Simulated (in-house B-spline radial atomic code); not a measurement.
Checks on a self-consistent run for the protactinium ion Pa²⁺, [Kr] 4d10 4f14 5s2 (5p1/2)1 (5p3/2)4 5d10 5f2 6s1 6p6 6d1 7s2. All numbers are computed (Dirac-Hartree-Fock, average of the jj configuration; Fermi nucleus of rms radius 5.69952 fm) with a B-spline radial code for spherical atoms, not measured.

```csv
orbital,q,ε (Eh),<1/r>,<r²>,small-component weight
1s1/2,2,-4169.24738,120.094,0.000270165,0.12408
2s1/2,2,-783.38508,30.3023,0.00398481,0.029201
2p1/2,2,-754.14779,30.2156,0.00275905,0.029304
2p3/2,4,-620.76896,22.4902,0.00392214,0.024904
3s1/2,2,-201.02630,11.051,0.0257244,0.010025
3p1/2,2,-187.76874,10.945,0.0231915,0.0099642
3p3/2,4,-156.82001,8.91499,0.0292892,0.0086915
3d3/2,4,-135.87675,8.79763,0.0220791,0.0085461
3d5/2,6,-129.61156,8.38184,0.023708,0.0082209
4s1/2,2,-53.44791,4.72024,0.119616,0.0035947
4p1/2,2,-47.43301,4.60342,0.119958,0.0034871
4p3/2,4,-39.33507,3.93625,0.14628,0.003043
4d3/2,4,-29.72473,3.74958,0.146269,0.0028249
4d5/2,6,-28.22658,3.60372,0.155052,0.0027042
4f5/2,6,-15.57238,3.321,0.150182,0.0023431
4f7/2,8,-15.19563,3.26558,0.154693,0.0022926
5s1/2,2,-13.06911,2.06564,0.52323,0.0011107
5p1/2,1,-10.81637,1.95438,0.576198,0.0010227
5p3/2,4,-8.83778,1.72175,0.688925,0.00088087
5d3/2,4,-5.10780,1.49847,0.880846,0.00069274
5d5/2,6,-4.89833,1.45449,0.925084,0.00066617
5f5/2,0.85714,-1.24054,0.999383,1.98236,0.00033661
5f7/2,1.1429,-1.22489,0.988875,2.02449,0.00033171
6s1/2,1,-2.95450,0.89218,2.49712,0.00028439
6p1/2,2,-2.05900,0.816911,2.9716,0.00024861
6p3/2,4,-1.69841,0.705705,3.71771,0.00018925
6d3/2,0.4,-0.84172,0.522148,6.7187,0.00010719
6d5/2,0.6,-0.82128,0.504454,7.09079,9.9837e-05
7s1/2,2,-0.70567,0.377941,12.9706,6.3355e-05
```

Electron-electron repulsion V_ee = 9636.7415 hartree.

Question: What total energy follows from the eigenvalues?

Answer: The eigenvalues count the repulsion twice, so E = Σqε - V_ee = -17625.740 - 9636.741 = -27262.481 hartree; the run printed -27262.481.

Question: Does the Dirac virial theorem hold?

Answer: For a point nucleus E = -2c²Σq·w, with w the small-component weight. Here Σq·w = 0.72527 and c = 137.0360, so the ratio E/(-2c²Σq·w) is 1.000840; the finite nucleus accounts for the departure from 1.

Question: What diamagnetic shielding (Lamb formula) and susceptibility (Langevin formula) do the radii give?

Answer: σ = (α²/3)Σq<1/r> = 769.678/(3·137.036²) = 13662 ppm, and χ = -0.79199×10⁻⁶·Σq<r²> = -62.45×10⁻⁶ cm³/mol with Σq<r²> = 78.853 bohr². Both are non-relativistic formulas without the paramagnetism of open shells; for so heavy an element the full relativistic shielding is larger by tens of per cent and can be twice as large.

The run behind this took 3.8 s of wall time on one thread (processor not recorded).
